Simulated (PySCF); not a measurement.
## Running PySCF for BiTe

Input:

```python
from pyscf import gto, scf, mp

mol = gto.M(
    atom='Bi 0 0 0; Te 0 0 2.502',
    basis='x2c-svpall',
    charge=0,
    spin=1,
    symmetry=True,
    verbose=3,
)
mf = scf.UHF(mol)
mf = mf.sfx2c1e()
mf.kernel()
mp.MP2(mf).kernel()
mf.dip_moment()
print('orbital energies (hartree):', [e[max(0, n-3):n+3].round(4) for e, n in zip(mf.mo_energy, mol.nelec)])
```

```bash
$ python input.py
```

The log:

```
SCF not converged.
SCF energy = -28322.9254109508 after 50 cycles  <S^2> = 0.90076661  2S+1 = 2.1454758
E(UMP2) = -28323.4549346413  E_corr = -0.529523690485264
E(SCS-UMP2) = -28323.3950219937  E_corr = -0.469611042857219
Dipole moment(X, Y, Z, Debye):  0.00000,  0.00000, -2.36704
orbital energies (hartree): [array([-0.3692, -0.3632, -0.2568, -0.2568,  0.113 ,  0.3041]), array([-0.3532, -0.3135, -0.3135,  0.0234,  0.0234,  0.1255])]
```

In short: not converged: SCF.

Wall time 21 s on one thread of a shared host.

The run did not converge; its numbers are not results.
